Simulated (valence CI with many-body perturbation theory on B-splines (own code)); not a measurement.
**Fm L in brief**

Calculated by relativistic CI+MBPT: five valence electrons over a frozen Dirac-Fock core [Kr] 4d10, a basis of 7 s, 7 p, 7 d, 7 f, 4 g, 2 h functions for each j, with the one-electron correlation potential Σ1 (screened to all orders), the two-electron term Σ2, the three-electron term Σ3, Breit, model QED; selected single and double excitations, second order for the rest, scaled by the run's own slope (own B-spline code, finite nucleus).

The last digits are not significant, and no measured levels were compared; by estimate large intervals hold to a few tenths of a per cent, small ones and those within an open d or f shell to about a per cent. Among the levels kept, up to 920 cm⁻¹ of a level comes from second order outside the variational space, and about a tenth of that is noise between levels of different J, which matters for small intervals. Only levels of the ground parity were solved; by the run's estimate the other parity begins above the list, which can be wrong where configurations are misplaced.

Levels are named by their leading jj configuration (3d3/2^4 stands for four electrons in 3d with j = 3/2), which in mixed levels can hold well under half, so a name can repeat and another be missing.

Rates and lifetimes use the calculated energies. Strong lines usually hold to 10 to 20 %, long lifetimes can be off by a factor of two.

Task: What is the ground level?

Result: (4f5/2^5) J=5/2, composition 35 % 4f⁵ ⁴G° + 21 % 4f⁵ ²F° + 17 % 4f⁵ ⁶H°, g = 0.746.

Task: How well does LS coupling describe the low levels?

Result: Among the lowest 20 levels the leading LS term, summed over configurations, holds 30 % on average. For single configurations the figures are 30 % in LS and 91 % in jj coupling. Terms mix most in the J = 9/2 level at 30.86 eV, where the leading one holds 17 %.

Task: Name the longest-lived excited levels whose lifetime is computed, and their main decay.

Result: (4f5/2^3 4f7/2^2) J=21/2 at 48.36 eV lives 19.1 s, mostly by M1 to (4f5/2^3 4f7/2^2) J=19/2; (4f5/2^4 4f7/2) J=11/2 at 25.92 eV lives 23.5 ms, mostly by M1 to (4f5/2^4 4f7/2) J=9/2. The lifetime of (4f5/2^4 4f7/2) J=15/2 is too uncertain to give, and may be longer.

Task: What is the ionisation energy?

Result: 2643.4 eV; NIST lists 2590 ± 120 eV (theoretical).

Run time: the calculation behind this took 4.7 min of wall time on one thread of Intel Xeon at 2.3 GHz. The host was shared with other jobs.
